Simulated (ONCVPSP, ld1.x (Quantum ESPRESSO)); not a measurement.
Hardness and transferability of assorted potentials

Generated with ld1.x 7.5 (TM, RRKJ, ultrasoft, PAW), atompaw 4.2 or ONCVPSP 4.0.1. The cutoff is in Ry: for ld1.x and atompaw files where the sum of valence levels is converged to 10 mRy in a Bessel basis, for ONCV files where the hardest occupied wave has 1 mHa per electron of residual kinetic energy. The error is the largest all-electron minus pseudo excitation energy over each file’s own test configurations (ionisations up to +4, promotions, holes and added fractions of an electron), all of which were solved. The labels leave out finer settings (local radius, basis sizes, second energies), which also bear on the numbers. Spin-polarised tests are not counted. The rows are a selection from randomly drawn settings: files with unsolved tests, undetermined cutoffs or missed reference levels are left out.

A true bound ghost makes a file unfit for plane-wave use even where its test errors are small: the radial tests pick states by their node count and pass the ghost by.

| element | potential | cutoff (Ry) | largest error (meV) | bound ghosts |
| --- | --- | --- | --- | --- |
| Cl | ONCV, PBE, scalar-relativistic, rc 1.30/1.35 (sp), local smoothed, core correction yes, reference 3s2 3p2, qcut 5.1/6.8, projectors 2/2 | 47 | +20 | none |
| Ar | ONCV, PBE, scalar-relativistic, rc 1.05/1.05 (sp), local p, core correction yes, reference 3s2 3p4, qcut 6.6/7.1, projectors 1/0 | 40 | +27 | none |
| Rb | ONCV, PBE, scalar-relativistic, rc 2.00/2.90/2.60 (spd), local smoothed, core correction yes, reference 4s2 4p6 5p1, qcut 8/4.9/2.6, projectors 1/2/2 | 34 | +1.0 | none |
| Mo | ONCV, PBE, fully relativistic, rc 1.85/1.25/2.35/2.60 (spdf), local smoothed, core correction yes, reference 4s2 4p6 4d4 5s2, qcut 8.3/6.4/5.9/4.9, projectors 2/2/1/2 | 72 | +13 | d5/2 |
| Ba | ONCV, LDA (Perdew-Wang 92), scalar-relativistic, rc 2.80/3.10/2.80 (spd), local d, core correction yes, reference 5s2 5p6 6s1.75 6p0.25, qcut 5.4/4.6/2.9, projectors 2/2/0 | 16 | -74 | none |
| Pu | ONCV, LDA (Perdew-Wang 92), scalar-relativistic, rc 2.60/2.30/2.30/1.85 (spdf), local smoothed, core correction no, reference 5f6 6s2 6p6 7s1.5, qcut 3.7/7.3/4.7/7.8, projectors 2/2/1/2 | 58 | -10 | none |
| Bk | ONCV, PW91, scalar-relativistic, rc 2.35/2.50/2.45/1.30 (spdf), local f, core correction yes, reference 5f9 6s2 6p6, qcut 5.5/6.3/3.5/13.1, projectors 2/1/2/0 | 129 | +62 | s, p |
| No | ONCV, PBE, scalar-relativistic, rc 3.35/3.05/3.45/1.40 (spdf), local smoothed, core correction yes, reference 5f14 7s2, qcut 2.5/2.9/3/12.8, projectors 2/1/2/2 | 128 | -582 | s, p |

(1) Fill in the row for At: TM, PBE, scalar-relativistic, rc 1.70/2.10/1.05 (spd), local s, core correction yes, reference 5d10 6s2 6p5.

Results:

(1) cutoff 110 Ry, largest error -250 meV, bound ghosts: none.

Timing: 9 timed runs behind this took 1.6 to 6.3 s of wall time each (median 4.8 s), on one thread (processor not recorded).
